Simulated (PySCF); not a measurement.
Isomers of C5H9PS. Level of theory: TDDFT wB97X-D/def2-SVPD, vertical, gas phase, core orbitals frozen in the response in PySCF 2.14.0, density-fitted response routines. Geometries: GFN2-xTB; one conformer of each isolated species. Triplets are in the Tamm–Dancoff approximation.

A. `C1(=C[P@]1(=S)CC)C`
B. `C=C[C@@H]1CC[P@H]1=S`
C. `C=C[P@@]1(=S)C[C@H]1C`

Lowest singlet levels (six at most, fewer where fewer were computed) with oscillator strengths:

1. 5.58 eV (f 0.000); 5.87 eV (f 0.040); 5.98 eV (f 0.017); 6.02 eV (f 0.030); 6.40 eV (f 0.015); 6.52 eV (f 0.023); T1 4.58 eV
2. 4.81 eV (f 0.060); 5.06 eV (f 0.001); 5.29 eV (f 0.020); 5.83 eV (f 0.034); 6.32 eV (f 0.008); 6.52 eV (f 0.052); T1 4.13 eV
3. 4.81 eV (f 0.006); 5.36 eV (f 0.002); 5.41 eV (f 0.008); 5.62 eV (f 0.003); 5.71 eV (f 0.043); 5.90 eV (f 0.150); T1 4.43 eV

**Question.** Which spectrum belongs to which structure?

**Answer.** 1 = B, 2 = C, 3 = A.
- A: S1 at 4.81 eV, HOMO→LUMO (92%); Löwdin shares by element: HOMO sulfur 64%, phosphorus 16%, carbon 15% or more; LUMO carbon 76% or more, hydrogen 7% or more (atoms not listed hold the other 17%); HOMO -8.03 and LUMO 1.21 eV.
- B: S1 at 5.58 eV, HOMO-1→LUMO (32%), HOMO-1→LUMO+2 (18%), HOMO→LUMO (14%); Löwdin shares by element: HOMO (one of a set within 0.03 eV) sulfur 69%, phosphorus 15%, carbon 7% or more; LUMO carbon 53% or more, phosphorus 8% (atoms not listed hold the other 38%); HOMO -8.44 and LUMO 1.51 eV.
- C: S1 at 4.81 eV, HOMO→LUMO (97%); Löwdin shares by element: HOMO sulfur 62%, carbon 16% or more, phosphorus 16%; LUMO carbon 67% or more, phosphorus 11% (atoms not listed hold the other 23%); HOMO -7.97 and LUMO 0.74 eV.
A and C have S1 within 0.01 eV of each other; their strongest listed levels stand at 5.90 eV (f 0.150) and 4.81 eV (f 0.060).

Timing: 3 timed runs behind this (TDDFT wB97X-D/def2-SVPD; inputs of 16 atoms) needed 49 s to 1.9 min of wall time each, on one thread of AMD EPYC or Arm Neoverse N1 (where recorded). Some hosts were shared, so the times are rough.
